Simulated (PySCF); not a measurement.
Order these species by their calculated properties.

All species are isolated and taken at one optimised geometry, non-relativistic unless stated. Electronic properties by PySCF.

Dipoles, sizes and rotational constants follow the conformer. The torsions of the flexible species, by atom-mapped SMILES:
- `[CH3:1][C:2](=[O:3])[Si@H:4]([NH2:5])[CH2:6][SiH2:7][SiH3:8]`: C1–C2–Si4–N5 155°, C2–Si4–C6–Si7 179°, Si4–C6–Si7–Si8 -178°, H–N5–Si4–C2 31°, H–N5–Si4–C2 173°
- `[CH3:1][O:2][C@@H:3]1[C@@H:4]([SiH3:5])[Si@@H:6]1[S:7][CH3:8]`: C1–O2–C3–C4 -76°, C4–Si6–S7–C8 -99°
- `[CH3:1][C@@:2]1([F:3])[CH2:4][O:5][C@@H:6]1[C:7]([F:8])=[C:9]([F:10])[F:11]`: O5–C6–C7–F8 142°
- `[CH3:1][S@:2](=[O:3])[C:4]1=[CH:5][CH2:6]1`: C1–S2–C4–C5 128°
- `[CH3:1][CH2:2]/[CH:3]=[C:4](/[C:5](=[O:6])[F:7])[C:8]([F:9])([F:10])[F:11]`: C1–C2–C3–C4 173°, C3–C4–C5–O6 -7°, C3–C4–C8–F9 -107°
- `[SiH3:1][SiH2:2][CH2:3][Si@@H:4]([Cl:5])[N:6]([SiH3:7])[SiH3:8]`: Si1–Si2–C3–Si4 -177°, Si2–C3–Si4–Cl5 65°, C3–Si4–N6–Si7 -159°
- `[NH2:1][N:2]([CH2:3][C:4]([F:5])([F:6])[F:7])[CH:8]1[CH2:9][CH2:10]1`: N1–N2–C3–C4 -160°, N2–C3–C4–F5 -78°, N1–N2–C8–C9 73°, H–N1–N2–C3 156°, H–N1–N2–C3 -85°

The conformers of `N#C[C@@H]1OCOC[C@@H]1Cl` aren't listed.

Problem. Rank by HOMO–LUMO gap, lowest first (PBE0/pcSseg-1 at GFN2-xTB geometries).
A. `N#C[C@@H]1OCOC[C@@H]1Cl`
B. `c1cccc2n1ccn2`
C. `CC(=O)[Si@H](N)C[SiH2][SiH3]`
D. `CO[C@@H]1[C@@H]([SiH3])[Si@@H]1SC`

Solution. B (5.16 eV), C (5.73 eV), D (6.38 eV), A (8.31 eV).

Problem. By how much do the two ends of that ranking differ?

Solution. By 3.15 eV, between `N#C[C@@H]1OCOC[C@@H]1Cl` and `c1ccn2ccnc2c1`.

Problem. Rank by smallest rotational constant, highest first (GFN2-xTB).
A. `C1=CC2=NC=CN2C=C1`
B. `C[S@](=O)C1=CC1`
C. `CO[C@@H]1[C@@H]([SiH3])[Si@@H]1SC`
D. `C[C@@]1(F)CO[C@@H]1C(F)=C(F)F`

Solution. B (1.780 GHz), A (1.226 GHz), D (0.746 GHz), C (0.562 GHz).

Problem. By how much do the two ends of that ranking differ?

Solution. By 1.218 GHz, between `C[S@](=O)C1=CC1` and `CO[C@@H]1[C@@H]([SiH3])[Si@@H]1SC`.

Problem. Rank by HOMO energy, highest first (PBE0/pcSseg-1 at GFN2-xTB geometries).
A. `FC(=C([C@@H]1[C@](F)(CO1)C)F)F`
B. `NN(CC(F)(F)F)C1CC1`
C. `N#C[C@@H]1OCOC[C@@H]1Cl`
D. `C1([S@](C)=O)=CC1`
E. `c1cccn2ccnc21`
F. `CC(=O)[Si@H](N)C[SiH2][SiH3]`
G. `[SiH3][SiH2]C[Si@@H](Cl)N([SiH3])[SiH3]`
H. `CC/C=C(/C(=O)F)C(F)(F)F`

Solution. E (-6.21 eV), F (-6.66 eV), D (-6.83 eV), B (-7.01 eV), A (-7.30 eV), G (-7.64 eV), C (-8.44 eV), H (-8.88 eV).

Problem. By how much do the two ends of that ranking differ?

Solution. By 2.67 eV, between `c1ccn2ccnc2c1` and `CC/C=C(/C(=O)F)C(F)(F)F`.

Problem. Rank by dipole moment, highest first (PBE0/pcSseg-1 at GFN2-xTB geometries).
A. `C[C@@]1(F)CO[C@@H]1C(F)=C(F)F`
B. `O=C(C)[Si@@H](C[SiH2][SiH3])N`
C. `C([SiH2][SiH3])[Si@@H](Cl)N([SiH3])[SiH3]`
D. `CC/C=C(/C(=O)F)C(F)(F)F`
E. `O=[S@@](C)C1CC=1`

Solution. D (4.19 D), E (3.29 D), A (3.13 D), B (1.78 D), C (1.58 D).

Time and hardware: 9 timed runs behind this (PBE0/pcSseg-1 NMR shielding; inputs of 12 to 22 atoms) took 13 s to 2.2 min of wall time each (median 84 s), on one thread of various AMD EPYC, Arm Neoverse and Intel Xeon processors (where recorded). Some hosts were shared with other jobs.
